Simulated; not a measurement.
Input (wB97M-V/def2-TZVPD):

Input:
```yaml
crystal:
  periodic: [false, false, false]
  atoms:
    - {symbol: B, position_ang: [-0.00000000, -0.00000000, -0.73477070]}
    - {symbol: N, position_ang: [0.00000000, 0.00000000, 0.57007214]}
    - {symbol: H, position_ang: [-0.00000000, -0.00000000, -1.90320192]}
    - {symbol: H, position_ang: [0.00000000, 0.00000000, 1.58655045]}
basis:
  gaussian:
    orbitals: def2-TZVPD
hamiltonian:
  xc: {name: wB97M-V}
total_charge: 1
magnetization: {spin_polarized: true, initial_magnetization: 1}
output: {forces: true}
```

End of the output:

```
integrals: 0.02 GiB planned
446 factors; their error is unknown
integrals: 0.05 GiB planned
172 factors; integrals over basis functions are off by at most 3.2e-5 eV
mean field: 0.35 GiB planned
mean field evaluation 1: about -2181.6417 eV, gradient 4.0e1 eV
mean field evaluation 2: about -2182.2223 eV, gradient 3.6e1 eV
mean field evaluation 4: about -2187.5556 eV, gradient 5.4e-1 eV
mean field evaluation 8: about -2187.5528 eV, gradient 2.1e-1 eV
mean field evaluation 16: about -2187.5529 eV, gradient 2.2e-5 eV
mean field -2187.55292883 eV, -80.3910873580 hartree, gradient 2.2e-5 eV, S^2 0.753485; 0 other end points of the search recorded, 0 dependent functions left out
the calculation of the forces begins
reference -2187.55296350 eV, -80.3910886320 hartree; 7, 6 occupied and 85, 86 virtual orbitals, 446 factors
Total energy: -2187.55296350 eV, -80.3910886320 hartree
Atom 0 at    -0.000000    -0.000000    -0.734771 Å, force     0.000000    -0.000000    -0.046420 eV/Å
Atom 1 at     0.000000     0.000000     0.570072 Å, force    -0.000000    -0.000000     0.033153 eV/Å
Atom 2 at    -0.000000    -0.000000    -1.903202 Å, force    -0.000000     0.000000     0.065625 eV/Å
Atom 3 at     0.000000     0.000000     1.586550 Å, force     0.000000     0.000000    -0.052359 eV/Å
Dipole moment:    -0.000000    -0.000000    -0.059121 e Å
```
